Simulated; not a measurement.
Values are calculated unless marked as measured or tabulated.
Al III, configuration [Ne] 3s1.

Level of theory: Dirac Kohn-Sham, BLYP, spin-unpolarised, spherical densities, point nucleus (a radial shooting solver on a logarithmic mesh with Libxc functionals).

Energy parts (hartree):
| part | energy |
|---|---|
| total | -241.92290 |
| kinetic | 242.49190 |
| electron-nucleus | -570.44150 |
| Hartree | 104.16645 |
| exchange-correlation | -18.13975 |

Orbitals (lengths in bohr, moments of r in powers of bohr; <r^-3> diverges for s and p1/2; r(90%) holds 90 % of the orbital's charge):
| orbital | occ. | eigenvalue (hartree) | <r^-3> | <1/r> | r(90%) |
|---|---|---|---|---|---|
| 1s1/2 | 2 | -56.35149 | - | 12.63 | 0.215 |
| 2s1/2 | 2 | -4.72483 | - | 2.344 | 0.990 |
| 2p1/2 | 2 | -3.32775 | - | 2.224 | 1.01 |
| 2p3/2 | 4 | -3.31136 | 35.86 | 2.214 | 1.02 |
| 3s1/2 | 1 | -0.87621 | - | 0.6197 | 3.28 |
| 3p1/2 | 0 | -0.63570 | - | 0.5259 | 3.87 |
| 3p3/2 | 0 | -0.63444 | 2.775 | 0.5247 | 3.87 |

The highest occupied level is 3s1/2 at -23.843 eV. Summed over all electrons, <r^2> = 9.265 bohr^2, which gives a Langevin (diamagnetic) susceptibility term of -7.34 x 10^-6 cm^3/mol. For comparison, the ionisation energy in NIST's Atomic Spectra Database is 28.448 eV (measured). In exact Kohn-Sham theory the highest level is minus the ionisation energy, but local and semilocal functionals leave it too shallow, through self-interaction and a potential that decays too fast; potentials with the right tail come closer.

Beside tabulated values, note that spin-unpolarised runs miss the spin-polarisation part of the exchange energy of open shells.

Run time: the run behind this took 0.09 s of wall time on one thread (processor not recorded).
